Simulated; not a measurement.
Nb(NMe)(NMe2)3 (C7H21N4Nb) was relaxed with PBE-D4 (def2-SVP) in these states: charge -1 doublet, neutral singlet. The geometries follow in no particular order.

In the def2 sets Nb takes a core potential; there is no spin–orbit coupling.

A:

```
atom    x (Å)    y (Å)    z (Å)
 Nb1   0.4199   0.0342   0.1266
  N2   2.2202  -0.1634  -0.0920
  C3   3.4956  -0.6565  -0.4638
  H4   3.5715  -1.7792  -0.4502
  H5   3.8119  -0.3419  -1.4944
  H6   4.3116  -0.2960   0.2179
  N7   0.1351   0.9735   1.9367
  C8   1.1363   1.5331   2.8047
  C9  -1.1991   1.3657   2.3121
 H10   1.1297   2.6602   2.8067
 H11   2.1444   1.2050   2.4854
 H12   0.9924   1.2254   3.8777
 H13  -1.9532   0.9056   1.6368
 H14  -1.4630   1.0453   3.3576
 H15  -1.3593   2.4803   2.2775
 N16  -0.9307  -1.5716   0.0628
 C17  -0.6227  -2.8704   0.6031
 C18  -2.3000  -1.5087  -0.3860
 H19  -1.2794  -3.1519   1.4758
 H20   0.4295  -2.9036   0.9583
 H21  -0.7518  -3.7011  -0.1483
 H22  -2.5197  -0.5078  -0.8119
 H23  -2.5456  -2.2719  -1.1793
 H24  -3.0362  -1.6988   0.4450
 N25  -0.3980   0.7955  -1.6522
 C26  -0.2324   2.1811  -2.0101
 C27  -0.6153  -0.0113  -2.8279
 H28   0.6198   2.3600  -2.7280
 H29  -0.0310   2.7936  -1.1055
 H30  -1.1463   2.6107  -2.5113
 H31  -0.7099  -1.0821  -2.5553
 H32  -1.5474   0.2767  -3.3919
 H33   0.2232   0.0703  -3.5765
```

B:

Cartesian coordinates in Å:
```
Nb 0.021 0.134 0.239
N 0.156 0.994 1.786
C 0.264 1.683 3.024
H -0.709 1.710 3.570
H 1.006 1.201 3.704
H 0.588 2.741 2.884
N 0.489 1.444 -1.225
C 0.664 2.878 -1.123
C 0.781 0.937 -2.550
H 1.707 3.191 -1.380
H 0.447 3.224 -0.094
H -0.016 3.430 -1.819
H 0.674 -0.170 -2.596
H 0.100 1.363 -3.328
H 1.828 1.167 -2.870
N -1.886 -0.512 0.071
C -2.921 -0.525 1.084
C -2.364 -0.953 -1.224
H -3.786 0.127 0.806
H -2.521 -0.167 2.052
H -3.333 -1.553 1.243
H -1.562 -0.901 -1.993
H -2.730 -2.009 -1.205
H -3.206 -0.320 -1.601
N 1.322 -1.411 0.292
C 2.365 -1.672 1.262
C 1.192 -2.469 -0.690
H 2.189 -2.627 1.818
H 2.421 -0.851 2.003
H 3.369 -1.764 0.777
H 0.363 -2.264 -1.402
H 2.121 -2.599 -1.299
H 0.968 -3.458 -0.218
```

Problem. Judge from the bond lengths which geometry belongs to which state (an estimate).

Solution. A is the charge -1 doublet (Nb1–N25 2.101 Å, Nb1–N16 2.099 Å, Nb1–N2 1.824 Å); B is the neutral singlet (Nb1–N25 2.020 Å, Nb1–N16 2.020 Å, Nb1–N2 1.775 Å).

At PBE-D4/def2-SVP the highest occupied level of the relaxed charge -1 doublet lies above zero (up to 1.86 eV). By energy differences it is unbound by 0.26 eV (each at its own geometry, against the charge 0 singlet, at PBE0-D4/def2-TZVP) and held by the finite basis.

Of two timed runs behind this (PBE-D4/def2-SVP relaxation; inputs of 33 atoms), the shorter took 36 s of wall time and the longer 1.9 min, on one NVIDIA H100 GPU, with 2 threads of AMD EPYC 7R13. Launch command: `dft run in.yaml --threads 2 --pin off --events-out ev --progress --plain --max-ram 22528MiB --backend cuda --devices 0, --max-vram 18GiB`. The hosts and some GPUs were shared, and the program was a development build.
